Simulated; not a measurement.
C8H10Ni⁺, that is NiCp(allyl) with one electron fewer. Charge 1, multiplicity 2. Geometry PBE0-D4/def2-SVP, that of the neutral singlet; atoms count from 1.

Cartesian coordinates in Å:
```
Ni 0.0084 0.1461 0.1265
C 0.5845 -0.3580 -1.7982
C -0.7811 -0.7881 -1.6540
C -0.8304 -1.7137 -0.6017
C 0.5021 -1.8541 -0.0814
C 1.3902 -1.0835 -0.8815
H 0.9434 0.3587 -2.5359
H -1.6234 -0.4283 -2.2431
H -1.7184 -2.2103 -0.2136
H 0.7895 -2.5025 0.7455
H 2.4699 -1.0106 -0.7661
C -0.0259 0.5456 2.0612
C -0.7436 1.4877 1.2868
C -0.0239 2.1185 0.2446
H 1.0152 0.7465 2.3414
H -0.5697 -0.1113 2.7464
H -1.8382 1.5306 1.3228
H 1.0173 2.4234 0.4047
H -0.5661 2.7031 -0.5045
```

Question: Estimate the Mulliken populations from the PBE0/def2-TZVP orbitals of the program.

Answer: 
| atom | charge (e) | spin (α − β) | d electrons |
| --- | --- | --- | --- |
| Ni1 | 0.24 | 0.73 | 8.59 |
| C2 | -0.09 | -0.03 | – |
| C3 | -0.10 | 0.11 | – |
| C4 | -0.10 | 0.12 | – |
| C5 | -0.08 | -0.03 | – |
| C6 | -0.14 | 0.19 | – |
| H7 | 0.18 | 0.00 | – |
| H8 | 0.18 | -0.01 | – |
| H9 | 0.18 | -0.01 | – |
| H10 | 0.18 | 0.00 | – |
| H11 | 0.19 | -0.01 | – |
| C12 | -0.24 | -0.05 | – |
| C13 | -0.09 | 0.01 | – |
| C14 | -0.24 | -0.05 | – |
| H15 | 0.19 | 0.01 | – |
| H16 | 0.18 | 0.00 | – |
| H17 | 0.17 | 0.00 | – |
| H18 | 0.19 | 0.01 | – |
| H19 | 0.18 | 0.00 | – |
Mulliken values depend strongly on the basis.

Question: Where does the spin sit?

Answer: Summed by element: Ni 0.73, C 0.26, H 0.01, of 1 unpaired in all. Largest on single atoms: Ni1 0.73, C6 0.19, C4 0.12.

Question: And the Mayer bond orders between heavy atoms (over 0.3)?

Answer: Ni1–C2 0.38 (2.07 Å); Ni1–C3 0.39 (2.16 Å); Ni1–C4 0.39 (2.17 Å); Ni1–C5 0.38 (2.07 Å); Ni1–C6 0.41 (2.11 Å); Ni1–C12 0.61 (1.98 Å); Ni1–C13 0.42 (1.93 Å); Ni1–C14 0.61 (1.98 Å); C2–C3 1.16 (1.44 Å); C2–C6 1.22 (1.42 Å); C3–C4 1.27 (1.40 Å); C4–C5 1.17 (1.44 Å); C5–C6 1.22 (1.42 Å); C12–C13 1.31 (1.42 Å); C13–C14 1.31 (1.41 Å).
